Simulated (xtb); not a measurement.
ClO, charge +1, triplet, from a rough starting geometry (a state made from the parent by changing its charge; the spin is typed, not shown lowest); GFN2-xTB (xtb).

The xtb input:
```
$ xtb mol.xyz --gfn 2 --chrg 1 --uhf 2 --opt vtight --json

# file mol.xyz
2

Cl    -0.00674292     0.04812247     0.86700185
O     -0.03377204    -0.01837130    -0.76861394
```

### Question
Predict the main parts of the log of this xtb run.

### Answer

```
   ID    Z sym.   atoms
    1   17 Cl     1
    2    8 O      2

           -------------------------------------------------
          |                Calculation Setup                |
           -------------------------------------------------

           -------------------------------------------------
          |                 G F N 2 - x T B                 |
           -------------------------------------------------

          ...................................................
          :                      SETUP                      :
          :.................................................:
          :  # basis functions                  14          :
          :  # atomic orbitals                  13          :
          :  # shells                            5          :
          :  # electrons                        12          :
          :  max. iterations                   250          :
          :  Hamiltonian                  GFN2-xTB          :
          :  restarted?                      false          :
          :  GBSA solvation                  false          :
          :  PC potential                    false          :
          :  electronic temp.          300.0000000     K    :
          :  accuracy                    1.0000000          :
          :  -> integral cutoff          0.2500000E+02      :
          :  -> integral neglect         0.1000000E-07      :
          :  -> SCF convergence          0.1000000E-05 Eh   :
          :  -> wf. convergence          0.1000000E-03 e    :
          :  Broyden damping             0.4000000          :
          :  net charge                          1          :
          :  unpaired electrons                  2          :
          ...................................................

 iter      E             dE          RMSdq      gap      omega  full diag
   1     -7.3454607 -0.734546E+01  0.156E+01    4.90       0.0  T
   2     -7.5030039 -0.157543E+00  0.143E+01    4.07       1.0  T
   3     -7.8431889 -0.340185E+00  0.182E+00    5.28       1.0  T
   4     -7.8437371 -0.548211E-03  0.150E+00    5.30       1.0  T
   5     -7.8443966 -0.659505E-03  0.778E-01    5.41       1.0  T
   6     -7.8443388  0.578066E-04  0.736E-01    5.42       1.0  T
   7     -7.8452527 -0.913950E-03  0.882E-02    5.56       1.0  T
   8     -7.8452560 -0.328608E-05  0.623E-02    5.56       1.1  T
   9     -7.8452614 -0.541634E-05  0.692E-03    5.55      10.2  T
[...]
         :: total energy              -7.843870598223 Eh    ::
 * total energy  :    -7.8438706 Eh     change       -0.1253220E-11 Eh
 * total energy  :    -7.8554630 Eh     change       -0.1159239E-01 Eh
 * total energy  :    -7.8601802 Eh     change       -0.4717241E-02 Eh
 * total energy  :    -7.8637801 Eh     change       -0.3599897E-02 Eh
 * total energy  :    -7.8640912 Eh     change       -0.3110427E-03 Eh
 * total energy  :    -7.8641018 Eh     change       -0.1062978E-04 Eh
 * total energy  :    -7.8641018 Eh     change       -0.2684811E-07 Eh
   *** GEOMETRY OPTIMIZATION CONVERGED AFTER 7 ITERATIONS ***
         :: total energy              -7.864101826383 Eh    ::
[...]
         7        1.0000           -0.7822077             -21.2850 (HOMO)
         8                         -0.5346700             -14.5491 (LUMO)
         9                         -0.3727416             -10.1428
        10                         -0.3727416             -10.1428
        11                         -0.3362922              -9.1510
        12                         -0.3362922              -9.1510
        13                          0.0978942               2.6638
      -------------------------------------------------------------
                  HL-Gap            0.2475377 Eh            6.7358 eV
             Fermi-level           -0.7606111 Eh          -20.6973 eV

     #   Z          covCN         q      C6AA      α(0)
     1  17 Cl       0.940     0.830    77.638    13.480
     2   8 O        0.940     0.170    13.005     4.837

 Mol. C6AA /au·bohr⁶  :        153.408852
 Mol. C8AA /au·bohr⁸  :       5323.077344
 Mol. α(0) /au        :         18.316687

Wiberg/Mayer (AO) data.
largest (>0.10) Wiberg bond orders for each atom

 ---------------------------------------------------------------------------
     #   Z sym  total        # sym  WBO       # sym  WBO       # sym  WBO
 ---------------------------------------------------------------------------
     1  17 Cl   2.117 --     2 O    2.117
     2   8 O    2.117 --     1 Cl   2.117
 ---------------------------------------------------------------------------

Topologies differ in total number of bonds
Writing topology from bond orders to xtbtopo.mol

molecular dipole:
                 x           y           z       tot (Debye)
 q only:       -0.023       0.065       0.995
   full:       -0.017       0.079       1.351       3.441
molecular quadrupole (traceless):
                xx          xy          yy          xz          yz          zz
 q only:       -1.024      -0.001      -1.016      -0.009       0.161       2.040
  q+dip:       -0.805      -0.002      -0.796      -0.041       0.147       1.601
   full:       -0.738      -0.002      -0.729      -0.044       0.139       1.467

optimized geometry written to: xtbopt.xyz

           -------------------------------------------------
          | TOTAL ENERGY               -7.864101826383 Eh   |
          | GRADIENT NORM               0.000129230109 Eh/α |
          | HOMO-LUMO GAP               6.735843086953 eV   |
           -------------------------------------------------
```
